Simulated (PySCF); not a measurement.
CH6Cl3NSi2.
Atom-mapped SMILES: `[SiH3:1][NH:2][SiH2:3][C:4]([Cl:5])([Cl:6])[Cl:7]` (hydrogens: H8, H9, H10 on Si1; H11 on N2; H12, H13 on Si3)

The calculation used PBE0-D3(BJ)/def2-SVP geometry optimisation, gas phase in PySCF.

Question: Give the optimised bond lengths and angles.

Answer: 
```csv
bond,length (bohr),order
Si1–N2,3.308,single
N2–Si3,3.256,single
Si3–C4,3.637,single
"C4–Cl5, C4–Cl6, C4–Cl7",3.366,single
"Si1–H8, Si1–H9, Si1–H10",2.822,single
N2–H11,1.922,single
"Si3–H12, Si3–H13",2.811,single
```

Bonds in one row agree within 0.02 bohr and their mean is given. Orders are formal, as drawn. A selection of angles:
```csv
angle,degrees
N2–Si1–H8,113.0
N2–Si1–H9,106.8
N2–Si1–H10,109.7
H8–Si1–H9,109.5
H8–Si1–H10,107.8
Si1–N2–Si3,127.5
Si1–N2–H11,115.9
Si3–N2–H11,115.0
N2–Si3–C4,110.8
N2–Si3–H12,110.5
C4–Si3–H12,105.4
H12–Si3–H13,113.3
Si3–C4–Cl5,109.2
Cl5–C4–Cl6,109.6
```

Torsions: Si1–N2–Si3–C4 80° (synclinal); N2–Si3–C4–Cl5 60° (synclinal). The mirror-image conformer, all signs reversed, is as good.

The 2 N–Si bonds span 1.723 Å (N2–Si3, drawn single) to 1.751 Å (Si1–N2, drawn single), a spread of 0.028 Å. Of the pairs four or more bonds apart, Si1···Cl6 is among the closest relative to their van der Waals radii: 3.74 Å, 97 % of the sum of Bondi's values. Si1 (SiH3 silicon) is distorted tetrahedral (angles from 106.8° to 113.0°). N2 (nitrogen bridging silicon atoms) is almost planar (angles 127.5°, 115.9° and 115.0°, sum 358.4°, 0.10 Å off the plane of its three neighbours). Si3 (SiH2 silicon) is distorted tetrahedral (angles from 105.4° to 113.3°).

Point group: C1 (no symmetry element, even within 0.4 Å). PBE0-D3(BJ)/def2-SVP frequencies: not computed here. The numbers are those of one conformer.

The run took 9.5 min of wall time on one thread, Intel Xeon at 2.50 GHz (x86_64), no GPU, on a shared host, and the process peaked at 0.65 GiB of memory. These figures are those of the optimisation.
